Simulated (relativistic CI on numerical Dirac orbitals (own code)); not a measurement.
Radial Dirac CI calculation of Sn XXV: levels, rates and radial parameters.

Command:

```sh
python run_levels.py task.json out
```

Input:

```
atom Sn  Z=50  charge=24  electrons=26
nucleus A=120  rms_radius_fm=4.6519
hamiltonian dirac-coulomb  breit=on  qed=on  c_scale=1
orbitals kli  potential=per-configuration
slater_scale 1
correlation none
mixing on
configurations
  [Ar] 3d8
  [Ne] 3s2 3p5 3d9
  [Ne] 3s2 3p4 3d10
  [Ne] 3s 3p6 3d9
  [Ne] 3p6 3d10
  [Ne] 3s 3p5 3d10
  [Ar] 3d7 4s
  [Ar] 3d7 4p
  [Ar] 3d7 4d
  [Ne] 3s2 3p4 3d9 4s
  [Ar] 3d7 4f
  [Ne] 3s2 3p5 3d8 4s
  [Ne] 3s2 3p4 3d9 4p
  [Ar] 3d6 4s2
  [Ne] 3s2 3p5 3d8 4p
  [Ar] 3d6 4s 4p
  [Ne] 3s2 3p4 3d9 4d
  [Ne] 3s 3p5 3d9 4s
  [Ar] 3d7 5s
  [Ar] 3d6 4p2
  [Ar] 3d7 5p
  [Ne] 3s 3p5 3d9 4p
  [Ne] 3s2 3p5 3d8 4d
  [Ar] 3d6 4s 4d
  [Ne] 3s 3p6 3d8 4s
  [Ar] 3d7 5d
  [Ne] 3s 3p5 3d9 4d
  [Ne] 3s2 3p5 3d7 4s2
  [Ne] 3p6 3d9 4s
  [Ne] 3s 3p6 3d8 4p
  [Ar] 3d7 5f
  [Ne] 3s2 3p5 3d8 4f
  [Ar] 3d7 5g
  [Ne] 3p6 3d9 4p
  [Ar] 3d7 6s
  [Ar] 3d7 6p
  [Ne] 3p6 3d9 4d
  [Ne] 3s 3p6 3d7 4s2
  [Ar] 3d7 6f
  [Ne] 3s2 3p5 3d8 5s
end
```

Hardware: one thread of Neoverse-V1, on a shared host. Rates were computed among at most 60 levels.

How large is the problem, and how long does it take?

5465 determinants at the lowest M give 5465 levels; 324 SCF iterations in all; about 5.6 s of CPU and 0.22 GiB at the peak.
